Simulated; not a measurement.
Reactions of C$_{3}$H$_{4}$F$_{2}$Si, SMILES `C=C=C(F)[SiH2]F`.

Program: an electronic-structure code. Geometries: PBE0-D4/def2-TZVP. ΔE: electronic, gas phase. CCSD(T)/CBS adds triple-zeta CCSD(T) − MP2 to the extrapolated MP2 energy (def2 sets, frozen cores). This one scheme is used for every species, atoms too. For atomizations the MP2-based limit and the directly extrapolated one differ by several kJ/mol either way, and by 10 to 25 for some Ge, Se and Sn compounds, so smaller differences from it don't rank the levels. Functionals use def2-TZVPP. No spin–orbit coupling; open shells (•) take unrestricted orbitals. Spin–orbit coupling would lower the free atoms: a little for C, F, Si. Each species was taken in one conformer, which may not be the lowest.

```json
{"reaction": "`C=C=C(F)[SiH2]F` + `FC([SiH3])Cl` → `F[SiH2]C(F)[SiH3]` + `C=C=C(F)Cl`", "ωB97M-V (eV)": "0.31", "r2SCAN-D4 (eV)": "0.30", "PBE-D4 (eV)": "0.27", "CCSD(T)/CBS(def2) (eV)": "0.33"}
{"reaction": "`C=C=C(F)[SiH2]F` → `C=C=CF` + `F[SiH]`", "ωB97M-V (eV)": "2.11", "r2SCAN-D4 (eV)": "2.40", "PBE-D4 (eV)": "2.16", "CCSD(T)/CBS(def2) (eV)": "2.19"}
{"reaction": "`C=C=C(F)[SiH2]F` + `NC[S][AlH2]` → `F[SiH2][S][AlH2]` + `C=C=C(F)CN`", "ωB97M-V (eV)": "-1.03", "r2SCAN-D4 (eV)": "-1.02", "PBE-D4 (eV)": "-0.95", "CCSD(T)/CBS(def2) (eV)": "-1.03"}
{"reaction": "`C=C=C(F)[SiH2]F` + NH₃ → `C=C=C(N)F` + `F[SiH3]`", "ωB97M-V (eV)": "0.51", "r2SCAN-D4 (eV)": "0.48", "PBE-D4 (eV)": "0.47", "CCSD(T)/CBS(def2) (eV)": "0.56"}
{"reaction": "`C=C=C(F)[SiH2]F` + `[SiH3]S` → `F[SiH2]S[SiH3]` + `C=C=CF`", "ωB97M-V (eV)": "-0.65", "r2SCAN-D4 (eV)": "-0.66", "PBE-D4 (eV)": "-0.65", "CCSD(T)/CBS(def2) (eV)": "-0.66"}
{"reaction": "`C=C=C(F)[SiH2]F` → 3 C• + 2 F• + 4 H• + Si•", "ωB97M-V (eV)": "42.44", "r2SCAN-D4 (eV)": "42.57", "PBE-D4 (eV)": "43.64", "CCSD(T)/CBS(def2) (eV)": "42.29"}
{"reaction": "`C=C=C(F)[SiH2]F` + `BC(=C)O` → `BC(=C)O[SiH2]F` + `C=C=CF`", "ωB97M-V (eV)": "-0.93", "r2SCAN-D4 (eV)": "-0.89", "PBE-D4 (eV)": "-0.77", "CCSD(T)/CBS(def2) (eV)": "-0.95"}
{"reaction": "`C=C=C(F)[SiH2]F` + `N[SiH](O)F` → `O[SiH](F)N[SiH2]F` + `C=C=CF`", "ωB97M-V (eV)": "-0.69", "r2SCAN-D4 (eV)": "-0.66", "PBE-D4 (eV)": "-0.60", "CCSD(T)/CBS(def2) (eV)": "-0.71"}
{"reaction": "`C=C=C(F)[SiH2]F` → `C#C[SiH](F)CF`", "ωB97M-V (eV)": "-0.36", "r2SCAN-D4 (eV)": "-0.22", "PBE-D4 (eV)": "-0.12", "CCSD(T)/CBS(def2) (eV)": "-0.47"}
{"reaction": "`C=C=C(F)[SiH2]F` + `[SiH3]N[SiH3]` → `F[SiH2]N([SiH3])[SiH3]` + `C=C=CF`", "ωB97M-V (eV)": "-0.74", "r2SCAN-D4 (eV)": "-0.71", "PBE-D4 (eV)": "-0.66", "CCSD(T)/CBS(def2) (eV)": "-0.76"}
```

Largest T1 diagnostic: 0.015, for `F[SiH]`.

Wall times of runs on species here (3 to 13 atoms): PBE-D4/def2-TZVPP single point (21 runs), 0.45 to 13 s each on 2 to 4 threads, plus one NVIDIA H100 GPU for one of the runs; r2SCAN-D4/def2-TZVPP single point (21 runs), 1 to 18 s each on 2 to 4 threads, plus one NVIDIA H100 GPU for one of the runs; PBE0-D4/def2-TZVP relaxation (21 runs), 2.4 s to 2.8 min each on 2 to 4 threads, plus one NVIDIA H100 GPU for one of the runs; PBE0-D4/def2-TZVP vibrational analysis (17 runs), 3.7 s to 8.5 min each on 2 to 4 threads. They ran on various AMD EPYC, Arm Neoverse and Intel Xeon processors (where recorded). Some hosts and some GPUs were shared with other jobs. The program was a development build.
